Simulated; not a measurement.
Results of a calculation; reference values are marked as such.
All-electron atom: neutral cerium in [Xe] 4f1 5d1 6s2.

Code: a radial shooting solver on a logarithmic mesh with Libxc functionals. Model: scalar-relativistic Kohn-Sham, PBEsol, spin-polarised, spherical densities, point nucleus; open shells are filled with parallel spins first (spin-orbit coupling, left out, can overturn this in heavy ions).

Energy parts (hartree):
total: -8857.1111
kinetic: 9387.4566
electron-nucleus: -21458.6881
Hartree: 3419.9517
exchange-correlation: -205.8314

Orbitals (lengths in bohr, moments of r in powers of bohr; <r^-3> diverges for s and p1/2; r(max) is where P^2 peaks):
orbital	occ.	eigenvalue (hartree)	<r^-3>	r(max)	<r>	<1/r>
1s down	1	-1479.263	-	0.01574	0.02458	63.33
1s up	1	-1479.263	-	0.01574	0.02458	63.33
2s up	1	-236.8612	-	0.08910	0.1052	14.60
2s down	1	-236.8601	-	0.08910	0.1052	14.60
2p up	3	-212.1594	7968	0.07169	0.09238	13.82
2p down	3	-212.1586	7968	0.07169	0.09238	13.82
3s up	1	-50.99923	-	0.2548	0.2788	5.297
3s down	1	-50.98935	-	0.2547	0.2788	5.298
3p up	3	-43.14442	1594	0.2493	0.2768	5.016
3p down	3	-43.13454	1595	0.2493	0.2768	5.017
3d up	5	-31.98002	218.5	0.2052	0.2537	4.759
3d down	5	-31.97191	218.6	0.2052	0.2536	4.760
4s up	1	-10.32314	-	0.5931	0.6375	2.212
4s down	1	-10.29493	-	0.5930	0.6374	2.212
4p up	3	-7.75874	344.3	0.6192	0.6751	2.040
4p down	3	-7.73030	344.3	0.6191	0.6750	2.040
4d up	5	-4.06882	38.74	0.6524	0.7446	1.778
4d down	5	-4.03993	38.75	0.6523	0.7445	1.778
5s up	1	-1.50412	-	1.370	1.517	0.8737
5s down	1	-1.47596	-	1.371	1.517	0.8735
5p up	3	-0.86516	50.27	1.544	1.760	0.7441
5p down	3	-0.83717	50.24	1.544	1.760	0.7439
4f up	1	-0.21140	4.241	0.7089	1.104	1.209
4f down	0	-0.18207	4.239	0.7086	1.107	1.208
6s up	1	-0.14453	-	3.692	4.268	0.2948
6s down	1	-0.13063	-	3.791	4.403	0.2847
5d up	1	-0.12297	2.455	2.163	2.906	0.4538
5d down	0	-0.09956	2.321	2.172	3.019	0.4413

The highest occupied level is 5d up at -3.346 eV. The configuration is held as typed, so some empty levels lie below it. Summed over all electrons, <r^2> = 92.58 bohr^2, which gives a Langevin (diamagnetic) susceptibility term of -73.3 x 10^-6 cm^3/mol.

The calculation behind this took 0.3 s of wall time on one thread (processor not recorded).
